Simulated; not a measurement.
The gradient vanishes at this geometry of H8Si4 (drawn as [SiH2]1[SiH2][SiH2][SiH2]1).

```xyz
12

Si     1.7528     0.0000     0.0000
Si     0.0000    -1.7529     0.0000
Si    -1.7528     0.0000     0.0000
Si     0.0000     1.7529     0.0000
H      2.7608     1.1294     0.0000
H      2.7608    -1.1294     0.0000
H      1.1294    -2.7608     0.0000
H     -1.1294    -2.7608     0.0000
H     -2.7608    -1.1294     0.0000
H     -2.7608     1.1294     0.0000
H     -1.1294     2.7608     0.0000
H      1.1294     2.7608     0.0000
```
Charge 0, spin multiplicity 1.

### Question
Minimum or saddle, according to PBE0/def2-TZVP, restricted as run?

### Answer
Saddle of order 5, 800i, 382i, 382i, 136i, 58i cm⁻¹. Vibrational wavenumbers (cm⁻¹): 800i, 382i, 382i, 136i, 58i, 204, 204, 216, 228, 350, 368, 377 (the lowest ones). The lowest imaginary mode moves all eight H atoms equally. Stepping along it and relaxing lowers the energy by 157.5 kcal/mol: the bonds are kept (that point against this one: Si–Si 2.37 against 2.48 Å; sorted bond angles differing by up to 62°), and the point group is then D4h (first-order saddle, 71i cm⁻¹). Further pushes lead 1.48 kcal/mol lower still, to a minimum (same bonds; D2d).
